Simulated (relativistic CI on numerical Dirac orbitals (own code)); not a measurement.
**Forbidden transitions in Lr⁶¹⁺**

Calculated at this level of theory: Dirac-Coulomb-Breit CI, orbitals from a KLI potential per configuration, model QED, unscaled Slater integrals (own radial code, finite nucleus).

Configuration list (outside the closed core [Ar] 3d10): 4s²4p⁶4d⁶, 4s²4p⁶4d⁵4f, 4s²4p⁵4d⁷, 4s²4p⁵4d⁶4f, 4s4p⁶4d⁷, 4s4p⁶4d⁶4f, 4s²4p⁶4d⁵5s, 4s²4p⁶4d⁴4f5s, 4s²4p⁶4d⁵5d, 4s²4p⁶4d⁵6s, 4s4p⁶4d⁶5s, 4p⁶4d⁸, 4p⁵4d⁹, 4p⁵4d⁸4f, 4s²4p⁶4d⁴5s², 4s²4p⁶4d³4f5s², 4s²4p⁵4d⁴4f5s², 4s4p⁶4d⁴4f5s². Double excitations out of closed p, d and f shells are left out; levels of such configurations are missing from the list, as are those of other unlisted configurations, and high levels can miss mixing partners.

```csv
λ vac (nm),Lower,Upper,Type,A (s⁻¹),gf,Branching (%)
10.965,4s²4p⁶4d⁶ ⁵D3 [19],4s²4p⁶4d⁶ ³F3 [33],M1,7.76e+06,9.79e-05,35.8
11.099,4s²4p⁶4d⁶ ⁵D3 [19],4s²4p⁶4d⁶ ³P2 [32],M1,7.87e+06,7.26e-05,35.0
11.306,4s²4p⁶4d⁶ ³H4 [18],4s²4p⁶4d⁶ ¹G4 [31],M1,1.19e+07,2.05e-04,51.4
11.426,4s²4p⁶4d⁶ ³G5 [7],4s²4p⁶4d⁶ ¹G4 [24],M1,5.69e+06,1.00e-04,67.8
11.451,4s²4p⁶4d⁶ ³F4 [1],4s²4p⁶4d⁶ ³D3 [10],M1,2.58e+06,3.55e-05,72.2
11.612,4s²4p⁶4d⁶ ³H5 [20],4s²4p⁶4d⁶ ¹G4 [31],M1,7.23e+06,1.32e-04,31.3
11.737,4s²4p⁶4d⁶ ⁵D3 [4],4s²4p⁶4d⁶ ⁵D3 [19],M1,6.91e+06,1.00e-04,40.6
11.757,4s²4p⁶4d⁶ ⁵D4 [5],4s²4p⁶4d⁶ ⁵D3 [19],M1,5.81e+06,8.43e-05,34.1
11.771,4s²4p⁶4d⁶ ⁵D2 [16],4s²4p⁶4d⁶ ³P1 [30],M1,2.71e+07,1.69e-04,77.9
11.841,4s²4p⁶4d⁶ ¹G4 [13],4s²4p⁶4d⁶ ³F4 [27],M1,3.11e+06,5.89e-05,34.4
11.873,4s²4p⁶4d⁶ ³F2 [9],4s²4p⁶4d⁶ ³F2 [25],M1,4.83e+06,5.11e-05,50.5
11.925,4s²4p⁶4d⁶ ³F3 [14],4s²4p⁶4d⁶ ³F4 [27],M1,4.14e+06,7.95e-05,45.8
11.944,4s²4p⁶4d⁶ ⁵D4 [5],4s²4p⁶4d⁶ ³H4 [18],M1,1.39e+07,2.68e-04,79.0
11.976,4s²4p⁶4d⁶ ³G5 [7],4s²4p⁶4d⁶ ¹I6 [21],M1,1.79e+06,5.02e-05,29.8
11.981,4s²4p⁶4d⁶ ³H6 [8],4s²4p⁶4d⁶ ¹I6 [21],M1,4.21e+06,1.18e-04,69.9
12.151,4s²4p⁶4d⁶ ³F4 [1],4s²4p⁶4d⁶ ³G5 [7],M1,2.18e+06,5.31e-05,99.4
12.192,4s²4p⁶4d⁶ ³P2 [2],4s²4p⁶4d⁶ ³F2 [9],M1,6.23e+06,6.94e-05,99.7
12.233,4s²4p⁶4d⁶ ³G5 [7],4s²4p⁶4d⁶ ³H5 [20],M1,2.83e+06,6.99e-05,26.5
12.238,4s²4p⁶4d⁶ ³H6 [8],4s²4p⁶4d⁶ ³H5 [20],M1,5.60e+06,1.38e-04,52.5
12.267,4s²4p⁶4d⁶ ³F2 [9],4s²4p⁶4d⁶ ³F3 [22],M1,3.19e+06,5.04e-05,26.9
12.365,4s²4p⁶4d⁶ ⁵D3 [4],4s²4p⁶4d⁶ ⁵D2 [16],M1,1.68e+07,1.93e-04,73.0
12.405,4s²4p⁶4d⁶ ³D3 [10],4s²4p⁶4d⁶ ³F3 [22],M1,4.65e+06,7.51e-05,39.2
12.576,4s²4p⁶4d⁶ ⁵D1 [6],4s²4p⁶4d⁶ ⁵D0 [17],M1,2.48e+07,5.88e-05,96.0
12.592,4s²4p⁶4d⁶ ³G5 [7],4s²4p⁶4d⁶ ³H4 [18],M1,2.48e+06,5.30e-05,14.1
12.621,4s²4p⁶4d⁶ ³P0 [3],4s²4p⁶4d⁶ ³P1 [12],M1,4.65e+06,3.33e-05,94.6
12.823,4s²4p⁶4d⁶ ³F4 [1],4s²4p⁶4d⁶ ⁵D4 [5],M1,1.00e+07,2.22e-04,100.0
12.825,4s²4p⁶4d⁶ ⁵D1 [6],4s²4p⁶4d⁶ ⁵D2 [16],M1,5.37e+06,6.62e-05,23.3
12.846,4s²4p⁶4d⁶ ³F4 [1],4s²4p⁶4d⁶ ⁵D3 [4],M1,8.37e+06,1.45e-04,72.6
13.098,4s²4p⁶4d⁶ ³P2 [2],4s²4p⁶4d⁶ ⁵D1 [6],M1,1.17e+07,9.04e-05,87.1
13.616,4s²4p⁶4d⁶ ³P2 [2],4s²4p⁶4d⁶ ⁵D3 [4],M1,3.16e+06,6.14e-05,27.4
```

Terms are leading LS components. Brackets give the number of a level in order of energy, since labels repeat. The list gives strong lines, with weight on those to low levels, among the lowest 400 of 8057 levels, so that lines to higher ones, which can be the strongest, are missing. Levels whose partners in the same complex of configurations lie outside the list can be far off, and so can their lines. Rates are taken at the computed energies, electric ones in the length gauge.

At this charge energies of transitions that change n are usually good to better than 1 %, and those within a shell (Δn = 0) to a few per cent.

LS names give the leading component of a level, which can be under half, so a name can repeat, a term be missing and a line seem to break the LS rules.

The calculation behind this took 17 s (wall time) on one thread of Arm Neoverse N1. The host was shared with other jobs.
